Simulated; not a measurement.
Values are calculated unless marked as measured or tabulated.
Cn I, 112 electrons, occupied as [Rn] 5f14 6d8 7s2 7d2 (a chosen configuration; the ground configuration is not known).

Code: a radial shooting solver on a logarithmic mesh with Libxc functionals. Model: scalar-relativistic Kohn-Sham, PBE, spin-polarised, spherical densities, point nucleus; open shells are filled with parallel spins first (spin-orbit coupling, left out, can overturn this in heavy ions).

Energy parts (eV):
part                       energy
total                 -1280815.99
kinetic                1729947.38
electron-nucleus      -3445717.74
Hartree                 453576.97
exchange-correlation    -18622.60

Orbitals (lengths in bohr, moments of r in powers of bohr; r(90%) holds 90 % of the orbital's charge):
| orbital | occ. | eigenvalue (eV) | <r^2> | r(90%) |
|---|---|---|---|---|
| 1s up | 1 | -193814.1 | 0.0001383 | 0.0186 |
| 1s down | 1 | -193814.1 | 0.0001383 | 0.0186 |
| 2s up | 1 | -39482.24 | 0.002015 | 0.0648 |
| 2s down | 1 | -39482.16 | 0.002015 | 0.0648 |
| 2p up | 3 | -29394.09 | 0.002131 | 0.0685 |
| 2p down | 3 | -29394.01 | 0.002131 | 0.0685 |
| 3s up | 1 | -10577.64 | 0.01317 | 0.158 |
| 3s down | 1 | -10577.60 | 0.01317 | 0.158 |
| 3p up | 3 | -7893.291 | 0.01601 | 0.176 |
| 3p down | 3 | -7893.256 | 0.01601 | 0.176 |
| 3d up | 5 | -6317.450 | 0.01369 | 0.167 |
| 3d down | 5 | -6317.389 | 0.01369 | 0.167 |
| 4s up | 1 | -3025.613 | 0.05892 | 0.327 |
| 4s down | 1 | -3025.540 | 0.05892 | 0.327 |
| 4p up | 3 | -2159.997 | 0.07544 | 0.371 |
| 4p down | 3 | -2159.935 | 0.07544 | 0.371 |
| 4d up | 5 | -1560.479 | 0.08142 | 0.392 |
| 4d down | 5 | -1560.404 | 0.08142 | 0.392 |
| 4f up | 7 | -1003.805 | 0.07363 | 0.384 |
| 4f down | 7 | -1003.732 | 0.07363 | 0.384 |
| 5s up | 1 | -791.6461 | 0.2275 | 0.634 |
| 5s down | 1 | -791.4778 | 0.2275 | 0.634 |
| 5p up | 3 | -504.7643 | 0.3088 | 0.742 |
| 5p down | 3 | -504.6182 | 0.3088 | 0.742 |
| 5d up | 5 | -286.7939 | 0.3970 | 0.852 |
| 5d down | 5 | -286.6526 | 0.3968 | 0.852 |
| 5f up | 7 | -87.5809 | 0.5852 | 1.07 |
| 5f down | 7 | -87.3246 | 0.5826 | 1.07 |
| 6s up | 1 | -152.6935 | 0.9466 | 1.30 |
| 6s down | 1 | -152.1339 | 0.9427 | 1.29 |
| 6p up | 3 | -76.1223 | 1.505 | 1.65 |
| 6p down | 3 | -75.0760 | 1.498 | 1.65 |
| 6d up | 5 | -21.5321 | 2.996 | 2.40 |
| 6d down | 3 | -20.2683 | 3.031 | 2.42 |
| 7s up | 1 | -20.3359 | 5.373 | 3.14 |
| 7s down | 1 | -19.3503 | 5.482 | 3.17 |
| 7d up | 2 | -1.3603 | 52.66 | 10.1 |

The highest occupied level is 7d up at -1.360 eV. The density falls to 0.001 e/bohr^3 at r = 5.32 bohr.

Run time: the calculation behind this took 0.47 s on one thread (processor not recorded).
